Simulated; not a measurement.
Zn₆Se₄Cl₄ was relaxed with PBE-D4 (def2-SVP) in these states: charge +1 doublet, neutral singlet. The geometries follow in no particular order.

A:

```xyz
14

Se    0.457    0.373    2.453
Se   -2.172   -2.283    0.240
Se    0.777   -0.827   -1.641
Se   -1.944    2.102   -0.843
Zn    2.396    0.652    1.043
Zn   -0.801   -2.952   -1.616
Zn    0.010   -1.203    0.737
Zn   -1.183    1.981    1.540
Zn   -1.743   -0.270   -1.044
Zn    0.366    1.529   -1.082
Cl    3.999   -0.732    0.691
Cl   -0.325   -4.430   -3.070
Cl   -2.027    3.431    2.881
Cl    2.189    2.629   -0.288
```

B:

```xyz
14

Se    2.085   -0.758   -1.551
Se   -2.246   -1.803   -1.727
Se   -1.218    1.811   -0.910
Se   -0.176   -1.205    2.199
Zn    2.090    1.581   -1.022
Zn   -3.120    0.275   -0.714
Zn   -0.273   -0.393   -1.682
Zn    1.927   -1.240    0.848
Zn   -1.928   -1.743    0.690
Zn   -0.192    0.942    1.111
Cl    1.378    3.425   -1.956
Cl   -3.871   -0.450    1.323
Cl    3.529   -2.131    2.025
Cl    2.015    1.690    1.366
```

**Question.** Judge from the bond lengths which geometry belongs to which state (an estimate).

**Answer.** A is the neutral singlet (Se3–Zn9 2.649 Å, Zn7–Zn9 2.668 Å, Zn9–Zn10 2.773 Å); B is the charge +1 doublet (Se3–Zn9 3.961 Å, Zn7–Zn9 3.192 Å, Zn9–Zn10 3.225 Å).

At PBE-D4/def2-SVP the gap within one spin of the relaxed charge 1 doublet nearly closes, so an electron or hole may be smeared out by delocalisation error.

Timing: of two timed runs behind this (PBE-D4/def2-SVP relaxation; inputs of 14 atoms), the shorter took 2.5 min of wall time and the longer 4 min, on one NVIDIA H100 GPU, with 2 threads of AMD EPYC 7R13. Launch command: `dft run in.yaml --threads 2 --pin off --events-out ev --progress --plain --max-ram 22528MiB --backend cuda --devices 0, --max-vram 18GiB`. The hosts and some GPUs were shared, and the program was a development build.
